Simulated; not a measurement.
Program: an electronic-structure code. Geometries: PBE0-D4/def2-TZVP. ΔE: electronic, gas phase. CCSD(T)/CBS is the MP2 limit (def2-TZVPP, def2-QZVPP) plus CCSD(T) − MP2 in def2-TZVPP, frozen cores. DFT in def2-TZVPP. B3LYP here is the variant with VWN-RPA as its local correlation; programs differ in this. One conformer a species, not always the lowest.

Consider the formal exchange of groups at the Si–C bond: `[SiH3]C1([SiH3])[SiH2]S1` + `C=C=C[SiH3]` → `C=C=C[SiH2][SiH3]` + `[SiH3]C1[SiH2]S1`.

| level | ΔE (kJ/mol) | difference from CCSD(T)/CBS |
| --- | --- | --- |
| PBE-D4 | 3.5 | -15.8 |
| r2SCAN-D4 | 9.7 | -9.6 |
| PBE0-D4 | 7.1 | -12.2 |
| B3LYP-D4 | 14.5 | -4.8 |
| ωB97X-V | 13.3 | -6.0 |
| ωB97M-V | 20.3 | 1.0 |
| B2PLYP | 13.8 | -5.5 |
| PBE | -2.6 | -21.9 |
| r2SCAN | 8.4 | -10.9 |
| PBE0 | 1.9 | -17.4 |
| B3LYP | 4.3 | -15.0 |
| HF/def2-TZVPP | 14.6 | -4.7 |
| MP2/def2-TZVPP | 28.1 | 8.8 |
| SCS-MP2/def2-TZVPP | 25.8 | 6.5 |
| CCSD/def2-TZVPP | 16.3 | -3.0 |
| CCSD(T)/def2-TZVPP | 17.8 | -1.5 |
| HF/def2-QZVPP | 15.3 | -4.0 |
| MP2/def2-QZVPP | 29.1 | 9.8 |
| SCS-MP2/def2-QZVPP | 26.7 | 7.4 |
| HF/CBS(def2) | 15.4 | -3.9 |
| MP2/CBS(def2) | 29.5 | 10.2 |
| CCSD/CBS(def2) | 17.7 | -1.6 |
| CCSD(T)/CBS | 19.3 | 0 |

Largest T1 diagnostic among the species: 0.013.

From PBE to PBE0 (25 % exact exchange), in def2-TZVPP and without D4, ΔE moves by +4.4 kJ/mol. In def2-TZVPP, CCSD(T) changes the Hartree–Fock value by +3.2 kJ/mol (the triples alone add +1.5 kJ/mol) and MP2 changes it by +13.4 kJ/mol.

CCSD(T)/CBS has its own doubt, a few kJ/mol and more with outer-core shells, so smaller differences from it don't rank the levels.

Wall-clock times of runs on species here (10 to 13 atoms): PBE-D4/def2-TZVPP single point (4 runs), 3 to 4.8 s each; B3LYP-D4/def2-TZVPP single point (4 runs), 6 to 9.5 s each; MP2/def2-QZVPP single point (4 runs), 24 to 54 s each; CCSD(T)/def2-TZVPP single point (4 runs), 93 s to 11 min each. They ran on 2 to 4 threads of Arm Neoverse V1 or Arm Neoverse V2. The hosts were shared, so the times are rough. The program was a development build.
